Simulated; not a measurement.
**Telling isomers of ClH4OSiSn apart by their spectra**

These gas-phase data were calculated for one isomer of ClH4OSiSn at PBE0-D3(BJ)/def2-SVP (harmonic, unscaled wavenumbers; equilibrium rotational constants with average atomic masses):

* rotational constants: 3.907, 1.023, 0.8501 GHz
* all wavenumbers above 1500 cm⁻¹: 3907, 2207, 1894, 1868

Candidates:

(1) `O[Si@H](Cl)[SnH2]`, a doublet
(2) `O[SiH2][SnH][Cl]`, a doublet

Assign the data to one candidate and say why.

Candidate (1). 1 mode lies between 2000 and 2380 cm⁻¹, one for each Si–H bond, while (2) has 2.

The same quantities for all candidates:

```
     rotational constants (GHz)  wavenumbers above 1500 cm⁻¹  E above the lowest, PBE0-D3(BJ)/def2-SVP (kcal/mol)
(1)        3.907, 1.023, 0.8501       3907, 2207, 1894, 1868                                                  1.6
(2)          2.556, 1.729, 1.07       3758, 2265, 2203, 1819                                                  0.0
```

Each candidate is one conformer. Open shells are spin-unrestricted. Atoms past krypton carry core potentials. Programs: an electronic-structure code.

Timing: 4 timed runs behind this (inputs of 8 atoms) took 46 s to 1.9 min of wall time each, on 2 threads of Intel Xeon Platinum 8375C (Ice Lake). Launch command: `dft run input.yaml --threads 2 --pin off --max-ram 4350MiB --events-out events.jsonl --progress --plain --runs-dir runs`. The hosts were shared, and the program was a development build.
